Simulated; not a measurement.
Consider the ligand exchange at a B–C bond: `BC1C=CN1` + `[OH][Al]([OH])[F]` → `B[O][Al]([OH])[F]` + `C1=CNC1`.

Gas-phase electronic energies from the program, PBE0-D4/def2-TZVP geometries. CCSD(T)/CBS adds triple-zeta CCSD(T) − MP2 to the extrapolated MP2 energy (def2 sets, frozen cores). Functionals use def2-TZVPP. B3LYP here is the variant with VWN-RPA as its local correlation; programs differ in this. HSE06 is defined as in plane-wave codes. One conformer a species, not always the lowest.

`BC1C=CN1`:

Cartesian coordinates in Å:
```
B 1.138 -0.375 -0.654
C 0.152 0.784 -0.406
C 0.219 0.139 0.974
C -1.064 -0.299 0.764
N -1.256 0.334 -0.430
H 2.315 -0.177 -0.546
H 0.721 -1.424 -1.052
H 0.335 1.847 -0.531
H 0.859 0.247 1.833
H -1.776 -0.932 1.283
H -1.643 -0.144 -1.236
```

`[OH][Al]([OH])[F]`:

Z-matrix (Å, degrees):
```
Al
O 1 1.680
F 1 1.647 2 120.7
O 1 1.680 2 118.5 3 180.0
H 2 0.955 1 122.9 3 0.0
H 4 0.955 1 122.9 2 -180.0
```

`B[O][Al]([OH])[F]`:

Cartesian coordinates in Å:
```
B 0.948 0.025 1.706
O 0.312 -0.135 0.543
Al -0.464 -0.313 -0.919
O -1.113 1.037 -1.674
F -0.574 -1.808 -1.583
H 2.130 0.253 1.706
H 0.330 -0.062 2.734
H -1.570 1.002 -2.512
```

`C1=CNC1`:

Z-matrix (Å, degrees):
```
C
C 1 1.507
N 1 1.493 2 86.9
H 1 1.093 2 117.2 3 -113.8
H 1 1.093 2 115.6 3 114.2
C 2 1.339 1 89.0 3 -4.1
H 2 1.078 1 134.6 3 168.1
H 3 1.015 1 115.9 2 122.4
H 6 1.084 2 136.9 1 -179.9
```

| level | ΔE (kJ/mol) | difference from CCSD(T)/CBS |
| --- | --- | --- |
| LDA (SPW92) | -70.9 | 37.2 |
| PBE-D4 | -84.7 | 23.4 |
| revPBE-D4 | -85.1 | 23.0 |
| BLYP-D4 | -108.7 | -0.6 |
| r2SCAN-D4 | -95.3 | 12.8 |
| r2SCAN0-D4 | -101.7 | 6.4 |
| HSE06-D4 | -94.4 | 13.7 |
| BHLYP-D4 | -129.1 | -21.0 |
| CAM-B3LYP-D4 | -119.2 | -11.1 |
| ωB97X-V | -109.3 | -1.2 |
| ωB97M-V | -105.2 | 2.9 |
| B2PLYP | -112.8 | -4.7 |
| PBE-QIDH | -99.4 | 8.7 |
| PBE | -87.1 | 21.0 |
| revPBE | -93.0 | 15.1 |
| BLYP | -114.3 | -6.2 |
| r2SCAN | -95.8 | 12.3 |
| PBE0 | -96.4 | 11.7 |
| B3LYP | -118.8 | -10.7 |
| r2SCANh | -98.4 | 9.7 |
| r2SCAN0 | -102.3 | 5.8 |
| HSE06 | -96.1 | 12.0 |
| BHLYP | -131.4 | -23.3 |
| CAM-B3LYP | -121.0 | -12.9 |
| LC-ωPBE | -103.4 | 4.7 |
| RPA@PBE/def2-TZVPP | -109.8 | -1.7 |
| HF/def2-SVP | -171.5 | -63.4 |
| MP2/def2-SVP | -116.9 | -8.8 |
| CCSD/def2-SVP | -137.1 | -29.0 |
| CCSD(T)/def2-SVP | -129.2 | -21.1 |
| HF/def2-TZVPP | -162.5 | -54.4 |
| MP2/def2-TZVPP | -95.9 | 12.2 |
| CCSD/def2-TZVPP | -119.5 | -11.4 |
| CCSD(T)/def2-TZVPP | -109.5 | -1.4 |
| HF/def2-QZVPP | -163.5 | -55.4 |
| MP2/def2-QZVPP | -95.5 | 12.6 |
| SCS-MP2/def2-QZVPP | -111.8 | -3.7 |
| HF/CBS(def2) | -163.6 | -55.5 |
| MP2/CBS(def2) | -94.6 | 13.5 |
| CCSD/CBS(def2) | -118.2 | -10.1 |
| CCSD(T)/CBS | -108.1 | 0 |

Largest T1 diagnostic among the species: 0.015.

The D4 term adds +3.9 kJ/mol with B3LYP and +1.9 kJ/mol with PBE0; it sums over pairs of atoms, weighted by their polarisabilities, and B3LYP, whose exchange is more repulsive, gets the larger term. From PBE to PBE0 (25 % exact exchange), in def2-TZVPP and without D4, ΔE moves by −9.4 kJ/mol. At CCSD(T), def2-SVP lies −21.1 kJ/mol from the extrapolated value and def2-TZVPP −1.4 kJ/mol.

CCSD(T)/CBS has its own doubt, a few kJ/mol and more with outer-core shells, so smaller differences from it don't rank the levels.

Wall times of runs on species here (6 to 11 atoms): revPBE-D4/def2-TZVPP single point (4 runs), 1.5 to 3.1 s each; LC-wPBE/def2-TZVPP single point (3 runs), 3 to 3.9 s each; CAM-B3LYP-D4/def2-TZVPP single point (4 runs), 3 to 4.8 s each; r2SCAN-D4/def2-TZVPP single point (4 runs), 3.2 to 8 s each; wB97M-V/def2-TZVPP single point (4 runs), 7 to 16 s each; PBE0-D4/def2-TZVP vibrational analysis (4 runs), 79 s to 2.8 min each. They ran on 2 threads of various Arm Neoverse and Intel Xeon processors (where recorded). Some hosts were shared with other jobs. The program was a development build.
